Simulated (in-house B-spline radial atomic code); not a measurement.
## Response and correlation of Ts85+

Closed shell [Ar] 3d10 4s2 (4p1/2)2. Computed with a B-spline radial code for spherical atoms: Dirac-Hartree-Fock, relativistic RPA (time-dependent Dirac-Hartree-Fock) for the response and second-order many-body perturbation theory for correlation, no-pair Dirac-Coulomb Hamiltonian, finite nucleus.

The shells are closed in jj coupling only; the real ground state mixes other jj configurations.

The configuration is carried over from the isoelectronic series.

Command:
```bash
python run_mb.py task.json out
```
Settings (nuclear radius in fm, box in bohr, cutoff in hartree; a minus after a letter marks j = l - 1/2):
```
basis_form          2
Z                   117
core_configuration  [Ar] 3d10 4s2 4p-2
rms_radius          6.1289
mass_number         294
speed_of_light      137.036
box_radius          1.275
lmax                7
intervals           53
virtual_cutoff      342225.0
```

Cost of the run: 4.6 s on 1 thread of Arm Neoverse V1, on a shared host.

```
multipole (bohr³, bohr⁵, bohr⁷)   uncoupled  coupled RPA
                         dipole   0.0013583    0.0013287
                     quadrupole  5.1438e-05            ?
                       octupole  1.8273e-06    1.889e-06
```

Problem. What is the coupled quadrupole polarisability?

Solution. 5.3298e-05 atomic units, +4 % against the uncoupled value.

Problem. Which subshells carry the dipole polarisability?

Solution. 4s1/2 45.7 %, 4p1/2 40.9 %, 3d5/2 7.4 %.

Problem. What does the dipole shielding factor come to?

Solution. The dipole shielding factor is 0.273, against the exact N/Z = 32/117 = 0.274 of the non-relativistic theorem.

Dipole polarisability at imaginary frequency:

```csv
u (Eh),α(iu) (bohr³)
0,0.001329
39.9,0.0009688
120,0.0003947
239,0.0001858
399,9.528e-05
798,3.214e-05
1600,9.407e-06
3990,1.687e-06
```

Problem. What dispersion coefficients follow for two such ions (the dispersion part alone)?

Solution. C6 = (3/π)∫α(iu)²du = 9.874e-05 hartree·bohr⁶ and C8 = 1.997e-05 hartree·bohr⁸.

Lowest J = 1 odd-parity excitations:

```json
{"energy (eV)": "1501", "oscillator strength": "1.07", "leading channel": "4s1/2 → p3/2", "weight": "0.953"}
{"energy (eV)": "1609.6", "oscillator strength": "2.61", "leading channel": "4p1/2 → d3/2", "weight": "0.958"}
{"energy (eV)": "3452.4", "oscillator strength": "0.117", "leading channel": "4p1/2 → s1/2", "weight": "0.999"}
{"energy (eV)": "3782", "oscillator strength": "0.273", "leading channel": "4s1/2 → p1/2", "weight": "0.999"}
{"energy (eV)": "4318.3", "oscillator strength": "0.0471", "leading channel": "4p1/2 → d3/2", "weight": "0.999"}
{"energy (eV)": "4381.7", "oscillator strength": "0.00611", "leading channel": "4s1/2 → p3/2", "weight": "1.0"}
{"energy (eV)": "5261.8", "oscillator strength": "0.0289", "leading channel": "4p1/2 → s1/2", "weight": "1.0"}
{"energy (eV)": "5541.5", "oscillator strength": "0.0482", "leading channel": "3d5/2 → p3/2", "weight": "0.658"}
```

Second-order correlation energy by the highest angular momentum of the excited pair (hartree): s -0.06774, p -0.373, d -0.6163, f -0.7495, g -0.2253, h -0.09349, i -0.0417, k -0.02089.

Problem. What is the second-order correlation energy at the partial-wave limit?

Solution. The listed waves sum to -2.1879 hartree; extrapolating the increments as (l + 1/2)⁻⁴ gives -2.2306 hartree, -1.9 eV per electron.
